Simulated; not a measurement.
Neutral protactinium, 91 electrons, occupied as [Rn] 5f2 6d1 7s1.5 7p0.5 (fractional occupations, a model configuration). Calculated with a radial shooting solver on a logarithmic mesh with Libxc functionals: Dirac Kohn-Sham, exchange-only B88, spin-unpolarised, spherical densities, point nucleus; open shells fill j = l - 1/2 first.

Spin-orbit splittings of the eigenvalues, e(l+1/2) - e(l-1/2), with zeta = 2 splitting/(2l+1) and mean radii in bohr:

[
 {"shell": "2p", "occ.": "6", "splitting (eV)": "3629", "zeta (eV)": "2419", "<r> j=l-1/2": "0.04659", "<r> j=l+1/2": "0.05669"},
 {"shell": "3p", "occ.": "6", "splitting (eV)": "833.6", "zeta (eV)": "555.7", "<r> j=l-1/2": "0.1406", "<r> j=l+1/2": "0.1588"},
 {"shell": "3d", "occ.": "10", "splitting (eV)": "170.0", "zeta (eV)": "68.00", "<r> j=l-1/2": "0.1370", "<r> j=l+1/2": "0.1424"},
 {"shell": "4p", "occ.": "6", "splitting (eV)": "216.1", "zeta (eV)": "144.1", "<r> j=l-1/2": "0.3242", "<r> j=l+1/2": "0.3606"},
 {"shell": "4d", "occ.": "10", "splitting (eV)": "39.83", "zeta (eV)": "15.93", "<r> j=l-1/2": "0.3579", "<r> j=l+1/2": "0.3689"},
 {"shell": "4f", "occ.": "14", "splitting (eV)": "10.27", "zeta (eV)": "2.933", "<r> j=l-1/2": "0.3597", "<r> j=l+1/2": "0.3652"},
 {"shell": "5p", "occ.": "6", "splitting (eV)": "50.31", "zeta (eV)": "33.54", "<r> j=l-1/2": "0.7116", "<r> j=l+1/2": "0.7911"},
 {"shell": "5d", "occ.": "10", "splitting (eV)": "7.405", "zeta (eV)": "2.962", "<r> j=l-1/2": "0.8920", "<r> j=l+1/2": "0.9206"},
 {"shell": "5f", "occ.": "2", "splitting (eV)": "0.6823", "zeta (eV)": "0.1949", "<r> j=l-1/2": "1.616", "<r> j=l+1/2": "1.694"},
 {"shell": "6p", "occ.": "6", "splitting (eV)": "8.121", "zeta (eV)": "5.414", "<r> j=l-1/2": "1.700", "<r> j=l+1/2": "1.943"},
 {"shell": "6d", "occ.": "1", "splitting (eV)": "0.4456", "zeta (eV)": "0.1782", "<r> j=l-1/2": "3.281", "<r> j=l+1/2": "3.525"},
 {"shell": "7p", "occ.": "0.5", "splitting (eV)": "0.4777", "zeta (eV)": "0.3184", "<r> j=l-1/2": "5.780", "<r> j=l+1/2": "6.983"}
]

Timing: the run behind this took 0.31 s of wall time on one thread (processor not recorded).
